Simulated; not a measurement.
Reactions of `C[SiH2]C(F)BF`.

Isolated molecules relaxed with PBE0-D4/def2-TZVP; ΔE leaves out vibrations. CBS: MP2 limit from def2 TZ/QZ plus the TZ coupled-cluster correction, frozen cores. This one scheme is used for every species, atoms too. DFT in def2-TZVPP. No spin–orbit coupling; open shells (•) take unrestricted orbitals. Spin–orbit coupling would lower the free atoms: a little for B, C, F, Si. Each species was taken in one conformer, which may not be the lowest.

| reaction | ωB97X-V (eV) | MP2/CBS(def2) (eV) | r2SCAN-D4 (eV) | CCSD(T)/CBS(def2) (eV) |
| --- | --- | --- | --- | --- |
| `C[SiH2]C(F)BF` + HCl → `FBC(F)Cl` + `C[SiH3]` | 0.50 | 0.54 | 0.48 | 0.54 |
| `C[SiH2]C(F)BF` → `C[SiH2]CB(F)F` | -2.85 | -3.07 | -2.95 | -2.96 |
| `C[SiH2]C(F)BF` + H₂O → `OBF` + `C[SiH2]CF` | -1.45 | -1.43 | -1.46 | -1.42 |
| `C[SiH2]C(F)BF` + `[AlH2][CH2]Cl` → `C[SiH2][CH2][AlH2]` + `FBC(F)Cl` | -0.36 | -0.43 | -0.45 | -0.39 |
| `C[SiH2]C(F)BF` → `FBCF` + `C[SiH]` | 2.49 | 2.55 | 2.58 | 2.38 |
| `C[SiH2]C(F)BF` + HCl → `C[SiH2]Cl` + `FBCF` | -1.11 | -1.17 | -1.10 | -1.11 |
| `C[SiH2]C(F)BF` + H–F → `FBF` + `C[SiH2]CF` | -1.56 | -1.52 | -1.58 | -1.52 |
| `C[SiH2]C(F)BF` → B• + 2 C• + 2 F• + 7 H• + Si• | 50.79 | 51.37 | 50.84 | 50.52 |
| `C[SiH2]C(F)BF` + acetic acid → `CC(=O)OBF` + `C[SiH2]CF` | -1.03 | -1.07 | -1.02 | -1.07 |

Largest T1 diagnostic: 0.015, for `CC(=O)OBF`.

Wall times of runs on species here (2 to 13 atoms): PBE0-D4/def2-TZVPP single point (17 runs), 0.15 to 6.5 s each on 2 to 4 threads, plus one NVIDIA H100 GPU for 2 of the runs; PBE0-D4/def2-TZVP vibrational analysis (14 runs), 0.8 s to 3.1 min each on 2 to 4 threads. They ran on various AMD EPYC, Arm Neoverse and Intel Xeon processors (where recorded). Some hosts and some GPUs were shared with other jobs. The program was a development build.
